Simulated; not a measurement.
The barium ion Ba3+, 53 electrons, occupied as [Kr] 4d8 5s2 5p5 4f2 (not the ground configuration). Method: scalar-relativistic Kohn-Sham, PW91, spin-polarised, spherical densities, finite nucleus; open shells are filled with parallel spins first (spin-orbit coupling, left out, can overturn this in heavy ions); Fermi nuclear charge, rms radius 4.8378 fm; computed with a radial shooting solver on a logarithmic mesh with Libxc functionals.

Normalised radial functions P(r) = r R(r), r in bohr:

```
   r/bohr * 5s down (the largest magnitude, 0.947, reaches the edge; | marks zero)
 0.004152                             |  *
 0.004757                             |  *
  0.00545                             |  *
 0.006294                             |  *
 0.007211                             |   *
 0.008328                             |   *
 0.009541                             |   *
  0.01093                             |   *
  0.01262                             |   *
  0.01446                             |   *
   0.0167                             |   *
  0.01914                             |  *
  0.02192                             |  *
  0.02532                             | *
  0.02901                             |*
   0.0335                            *|
  0.03838                           * |
  0.04433                          *  |
  0.05079                        *    |
  0.05818                       *     |
   0.0672                      *      |
  0.07698                      *      |
  0.08891                       *     |
   0.1019                         *   |
   0.1167                           * |
   0.1348                             | *
   0.1544                             |    *
   0.1783                             |       *
   0.2043                             |         *
   0.2359                             |        *
   0.2703                             |      *
   0.3097                             |  *
   0.3577                          *  |
   0.4098                    *        |
   0.4732                *            |
   0.5422              *              |
   0.6212                 *           |
   0.7174                       *     |
   0.8219                             | *
   0.9492                             |           *
    1.087                             |                   *
    1.246                             |                        *
    1.439                             |                          *
    1.648                             |                         *
    1.904                             |                    *
    2.181                             |               *
    2.519                             |          *
    2.886                             |     *
    3.306                             |  *
    3.818                             | *
    4.375                             |*
    5.052                             *
    5.788                             *
```

5s down: eigenvalue -58.330 eV, 4 radial nodes at r = 0.0316, 0.125, 0.330, 0.792 bohr, <r> = 1.59 bohr, 90 % of the charge inside 2.27 bohr.

Run time: the run behind this took 0.41 s of wall time on one thread (processor not recorded).
